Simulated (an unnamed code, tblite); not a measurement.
Cost and result up the ladder for Sn₂₁AsH₂₈⁺, a doped nanocrystal cut from the lattice of tin (As on an inner site) (50 atoms). The state is a singlet with charge 1. Geometry: r2SCAN-D4/def2-SVP.

```xyz
50

Sn    0.264   -3.444   -3.563
Sn    1.166    0.996   -4.734
Sn    2.127   -5.265    0.284
Sn   -2.231   -4.038    0.127
Sn   -1.359    0.075   -1.102
Sn   -3.853   -0.996    2.336
Sn    0.410   -1.705    2.651
Sn   -3.371    3.370    1.381
Sn    3.023   -0.810   -0.895
Sn    3.882    3.567   -2.062
Sn    1.214    2.582    1.567
Sn   -0.637    4.375   -2.282
Sn   -1.522    1.575    5.247
Sn   -0.128   -5.135   -1.367
Sn    0.816   -0.850   -2.638
Sn    1.625    3.565   -3.719
Sn    2.610   -2.655    1.182
As   -1.653   -1.586    0.971
Sn   -1.068    2.684   -0.073
Sn   -3.697    1.556    3.488
Sn    0.731    0.868    3.738
Sn    3.459    1.793    0.072
H     1.597   -4.008   -4.486
H    -1.140   -3.434   -4.551
H    -0.242    0.958   -5.718
H     2.499    0.439   -5.664
H     3.469   -5.831   -0.623
H     1.842   -6.316    1.609
H    -3.687   -3.763   -0.742
H    -2.605   -4.816    1.613
H    -2.889   -0.189   -1.861
H    -5.063   -1.189    1.131
H    -3.931   -2.324    3.423
H    -0.233   -2.857    3.766
H    -4.749    3.333    0.358
H    -3.185    4.954    2.017
H     4.393   -1.335   -1.803
H     5.268    3.062   -2.941
H     4.158    5.141   -1.432
H     1.457    4.172    2.194
H    -2.047    4.336   -3.265
H    -0.451    5.964   -1.657
H    -1.771    0.455    6.522
H    -1.323    3.152    5.894
H    -0.699   -6.694   -1.825
H     1.859    4.647   -5.039
H     3.917   -2.600    2.306
H    -5.203    1.749    4.301
H     2.139    0.730    4.723
H     4.813    1.740    1.138
```

The unnamed code on 11 threads of AMD EPYC 7R13 on a shared host and a whole NVIDIA H100 80GB HBM3; xTB runs through tblite. Times are rough, summed over both states, and most runs start from the orbitals of an earlier one. PBE0-D4/def2-TZVP serves as the yardstick here, not as an exact answer. The other state is a triplet.

In the def2 sets Sn takes a core potential; there is no spin–orbit coupling. The xTB rows come from tblite. Single mean-field runs in def2-TZVP are fitted with def2-universal-jkfit. HOMO above LUMO, or a gap near zero within one spin, warns that the state may not be the lowest or that an electron is smeared out.

xTB has no spin-polarisation term.

| level | functions | wall time | vertical triplet (eV) | difference from PBE0-D4/def2-TZVP (eV) | remarks |
| --- | --- | --- | --- | --- | --- |
| GFN1-xTB | 254 | – | 1.59 | -1.74 | – |
| GFN2-xTB | 226 | – | 1.12 | -2.22 | – |
| PBE-D4/def2-TZVP | 1266 | 25 s | 2.79 | -0.55 | gap within one spin near zero (triplet) |
| PBE0-D4/def2-TZVP (with forces) | 1266 | 68 s | 3.34 | 0.00 | – |
